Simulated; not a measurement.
Program: an electronic-structure code. Geometries: PBE0-D4/def2-TZVP. ΔE: electronic, gas phase. CBS: MP2 limit from def2 TZ/QZ plus the TZ coupled-cluster correction, frozen cores. This one scheme is used for every species. DFT in def2-TZVPP. B3LYP here is the variant with VWN-RPA as its local correlation; programs differ in this. Elements past krypton have def2 core potentials. For Sb outer-core shells are correlated without core-valence functions, which leaves a few kJ/mol of doubt a bond. One conformer a species, not always the lowest.

Consider the formal exchange of groups at a C–Sb bond: `CB[CH2][SbH2]` + `BO` → `CBCBO` + `[SbH3]`.

**Question.** Is it downhill or uphill in electronic energy at CCSD(T)/CBS, and by how much? (An estimate is asked.)

**Answer.** Computed: Downhill: ΔE = -0.05 eV.

**Question.** What do these levels give: PBE-D4, PBE0-D4, ωB97X-V, ωB97M-V, PBE, r2SCAN, B3LYP, MP2/def2-TZVPP, SCS-MP2/def2-TZVPP, HF/def2-QZVPP, MP2/def2-QZVPP, MP2/CBS(def2)? (Best estimate.)

**Answer.** The program gave: PBE-D4 -0.15, PBE0-D4 -0.17, ωB97X-V -0.20, ωB97M-V -0.18, PBE -0.20, r2SCAN -0.20, B3LYP -0.22, MP2/def2-TZVPP -0.01, SCS-MP2/def2-TZVPP -0.04, HF/def2-QZVPP -0.27, MP2/def2-QZVPP 0.02, MP2/CBS(def2) 0.04 eV.

Largest T1 diagnostic among the species: 0.014.

The D4 term adds +0.08 eV with B3LYP and +0.04 eV with PBE0; it sums over pairs of atoms, weighted by their polarisabilities, and B3LYP, whose exchange is more repulsive, gets the larger term. In def2-TZVPP, CCSD(T) changes the Hartree–Fock value by +0.18 eV (the triples alone add +0.04 eV) and MP2 changes it by +0.27 eV.

Wall times of runs on species here (4 to 13 atoms): PBE-D4/def2-TZVPP single point (4 runs), 0.4 to 2.7 s each on 2 to 4 threads; wB97M-V/def2-TZVPP single point (4 runs), 1.6 to 11 s each on 2 to 4 threads; CCSD(T)/def2-QZVPP single point (2 runs), 8.5 to 37 s each on 2 threads; CCSD(T)/def2-TZVPP single point (4 runs), 2.5 s to 3 min each on 2 to 4 threads. They ran on Arm Neoverse V1 or Intel Xeon Platinum 8488C (where recorded). Some hosts were shared with other jobs. The program was a development build.
